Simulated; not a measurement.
All-electron atom: In I in [Kr] 4d10 5s2 5p1.

All-electron calculation, scalar-relativistic Kohn-Sham, PBE, spin-polarised, spherical densities, point nucleus; open shells are filled with parallel spins first (spin-orbit coupling, left out, can overturn this in heavy ions). Program: a radial shooting solver on a logarithmic mesh with Libxc functionals.

Energy parts (eV):
| part | energy |
|---|---|
| total | -160047.629 |
| kinetic | 166821.015 |
| electron-nucleus | -386990.031 |
| Hartree | 64461.704 |
| exchange-correlation | -4340.318 |

Orbitals (lengths in bohr, moments of r in powers of bohr):
\begin{tabular}{lrrrr}
orbital & occ. & eigenvalue (eV) & <r> & <1/r> \\ \hline
1s up & 1 & -27754.34 & 0.02971 & 51.86 \\
1s down & 1 & -27754.33 & 0.02971 & 51.86 \\
2s up & 1 & -4155.578 & 0.1285 & 11.82 \\
2s down & 1 & -4155.578 & 0.1285 & 11.82 \\
2p up & 3 & -3729.774 & 0.1122 & 11.38 \\
2p down & 3 & -3729.768 & 0.1122 & 11.38 \\
3s up & 1 & -788.5141 & 0.3486 & 4.182 \\
3s down & 1 & -788.5067 & 0.3486 & 4.182 \\
3p up & 3 & -649.0817 & 0.3471 & 3.982 \\
3p down & 3 & -649.0732 & 0.3471 & 3.982 \\
3d up & 5 & -432.6574 & 0.3244 & 3.753 \\
3d down & 5 & -432.6507 & 0.3243 & 3.753 \\
4s up & 1 & -119.6106 & 0.8480 & 1.633 \\
4s down & 1 & -119.5969 & 0.8480 & 1.633 \\
4p up & 3 & -78.0826 & 0.9220 & 1.476 \\
4p down & 3 & -78.0660 & 0.9217 & 1.476 \\
4d up & 5 & -18.6039 & 1.185 & 1.135 \\
4d down & 5 & -18.5300 & 1.180 & 1.138 \\
5s up & 1 & -8.4436 & 2.619 & 0.4904 \\
5s down & 1 & -7.8674 & 2.599 & 0.4956 \\
5p up & 1 & -2.7784 & 3.704 & 0.3456 \\
5p down & 0 & -2.1205 & 3.714 & 0.3459 \\
\end{tabular}

The highest occupied level is 5p up at -2.778 eV. Summed over all electrons, <r^2> = 58.68 bohr^2, which gives a Langevin (diamagnetic) susceptibility term of -46.5 x 10^-6 cm^3/mol.

Timing: the run behind this took 0.37 s of wall time on one thread of Intel Xeon Platinum 8259CL. The host was shared with other jobs, which can slow a run.
